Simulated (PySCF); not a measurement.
Isomers of C8H12O, mass 124.089 u with the commonest isotopes. Computed with PBE0/pcSseg-1 in PySCF (dipole) on a GFN2-xTB geometry, gas phase. One conformer each, none proved a minimum here; rigid rotors.

Problem. Order these by rotational constant C, largest first.
A. `[CH2:1]=[C:2]([O:3][CH3:4])[C@@H:5]1[CH:6]=[C:7]([CH3:8])[CH2:9]1` with C1–C2–O3–C4 1°, C1–C2–C5–C6 29°
B. `CC(C)(C)c1ccco1` (2-tert-butylfuran)
C. `[O:1]=[CH:2][C@H:3]1[CH:4]=[CH:5][CH2:6][CH2:7][CH2:8][CH2:9]1` with O1–C2–C3–C4 3°, C2–C3–C4–C5 -174°, C4–C5–C6–C7 -62°, C5–C6–C7–C8 78°, C6–C7–C8–C9 -67°
D. `[CH2:1]=[CH:2][C@@H:3]1[CH2:4][CH2:5][CH2:6][C@@H:7]2[O:8][C@H:9]12` with C1–C2–C3–C4 -118°, C2–C3–C4–C5 -174°, C3–C4–C5–C6 69°, C4–C5–C6–C7 -47°, C5–C6–C7–O8 82°
E. `[CH2:1]=[CH:2][C:3](=[O:4])[C:5]([CH3:6])([CH3:7])[CH:8]=[CH2:9]` with C1–C2–C3–O4 6°, C2–C3–C5–C6 70°, C3–C5–C8–C9 121°

Solution. B (1108 MHz), E (1048 MHz), D (1011 MHz), C (907.2 MHz), A (773.7 MHz).

Problem. Order these by out-of-plane moment Σ m c² = (Ia + Ib − Ic)/2, largest first.
A. `[CH2:1]=[C:2]([O:3][CH3:4])[C@@H:5]1[CH:6]=[C:7]([CH3:8])[CH2:9]1` with C1–C2–O3–C4 1°, C1–C2–C5–C6 29°
B. `[CH2:1]=[CH:2][C@@H:3]1[CH2:4][CH2:5][CH2:6][C@@H:7]2[O:8][C@H:9]12` with C1–C2–C3–C4 -118°, C2–C3–C4–C5 -174°, C3–C4–C5–C6 69°, C4–C5–C6–C7 -47°, C5–C6–C7–O8 82°
C. `[CH2:1]=[CH:2][C:3](=[O:4])[C:5]([CH3:6])([CH3:7])[CH:8]=[CH2:9]` with C1–C2–C3–O4 6°, C2–C3–C5–C6 70°, C3–C5–C8–C9 121°
D. `[O:1]=[CH:2][C@H:3]1[CH:4]=[CH:5][CH2:6][CH2:7][CH2:8][CH2:9]1` with O1–C2–C3–C4 3°, C2–C3–C4–C5 -174°, C4–C5–C6–C7 -62°, C5–C6–C7–C8 78°, C6–C7–C8–C9 -67°
E. 2-tert-butylfuran (`CC(C)(C)c1ccco1`)
F. `[CH2:1]=[C:2]([CH3:3])[C:4](=[C:5]=[O:6])[CH2:7][CH2:8][CH3:9]` with C1–C2–C4–C5 179°, C2–C4–C7–C8 -78°, C4–C7–C8–C9 178°

Solution. C (62.14 u·Å²), E (55.11 u·Å²), A (36.70 u·Å²), B (29.69 u·Å²), F (22.80 u·Å²), D (19.47 u·Å²).

Problem. Order these by dipole moment, smallest first.
A. `[CH2:1]=[C:2]([CH3:3])[C:4](=[C:5]=[O:6])[CH2:7][CH2:8][CH3:9]` with C1–C2–C4–C5 179°, C2–C4–C7–C8 -78°, C4–C7–C8–C9 178°
B. `[CH2:1]=[C:2]([O:3][CH3:4])[C@@H:5]1[CH:6]=[C:7]([CH3:8])[CH2:9]1` with C1–C2–O3–C4 1°, C1–C2–C5–C6 29°
C. `[O:1]=[CH:2][C@H:3]1[CH:4]=[CH:5][CH2:6][CH2:7][CH2:8][CH2:9]1` with O1–C2–C3–C4 3°, C2–C3–C4–C5 -174°, C4–C5–C6–C7 -62°, C5–C6–C7–C8 78°, C6–C7–C8–C9 -67°
D. `[CH2:1]=[CH:2][C:3](=[O:4])[C:5]([CH3:6])([CH3:7])[CH:8]=[CH2:9]` with C1–C2–C3–O4 6°, C2–C3–C5–C6 70°, C3–C5–C8–C9 121°
E. `[CH2:1]=[CH:2][C@@H:3]1[CH2:4][CH2:5][CH2:6][C@@H:7]2[O:8][C@H:9]12` with C1–C2–C3–C4 -118°, C2–C3–C4–C5 -174°, C3–C4–C5–C6 69°, C4–C5–C6–C7 -47°, C5–C6–C7–O8 82°

Solution. B (0.59 D), A (1.19 D), E (1.89 D), D (2.50 D), C (3.17 D).

```json
{"SMILES": "O=C[C@H]1C=CCCCC1", "point group": "C1", "Ia (u·Å²)": "165.60", "Ib (u·Å²)": "430.42", "Ic (u·Å²)": "557.07", "κ": "-0.75", "μa (D)": "2.62", "μb (D)": "1.63", "μc (D)": "0.74"}
{"SMILES": "C=C(OC)[C@@H]1C=C(C)C1", "point group": "C1", "Ia (u·Å²)": "101.66", "Ib (u·Å²)": "624.98", "Ic (u·Å²)": "653.23", "κ": "-0.98", "μa (D)": "0.09", "μb (D)": "0.27", "μc (D)": "0.51"}
{"SMILES": "C=C(C)C(=C=O)CCC", "point group": "C1", "Ia (u·Å²)": "246.07", "Ib (u·Å²)": "450.97", "Ic (u·Å²)": "651.44", "κ": "-0.46", "μa (D)": "0.81", "μb (D)": "0.88", "μc (D)": "0.04"}
{"SMILES": "C=C[C@@H]1CCC[C@@H]2O[C@H]12", "point group": "C1", "Ia (u·Å²)": "163.91", "Ib (u·Å²)": "395.25", "Ic (u·Å²)": "499.77", "κ": "-0.74", "μa (D)": "0.50", "μb (D)": "1.18", "μc (D)": "1.38"}
{"SMILES": "CC(C)(C)c1ccco1", "point group": "Cs", "Ia (u·Å²)": "163.43", "Ib (u·Å²)": "402.94", "Ic (u·Å²)": "456.14", "κ": "-0.85", "μa (D)": "0.24", "μb (D)": "0.42", "μc (D)": "0.00"}
{"SMILES": "C=CC(=O)C(C)(C)C=C", "point group": "C1", "Ia (u·Å²)": "230.14", "Ib (u·Å²)": "376.30", "Ic (u·Å²)": "482.15", "κ": "-0.49", "μa (D)": "0.88", "μb (D)": "2.21", "μc (D)": "0.78"}
```

Cost: 6 timed runs behind this (PBE0/pcSseg-1 NMR shielding; inputs of 21 atoms) took 34 s to 1.9 min of wall time each (median 39 s), on one thread of Arm Neoverse V1 or Intel Xeon at 2.5 GHz (where recorded). Some hosts were shared with other jobs.
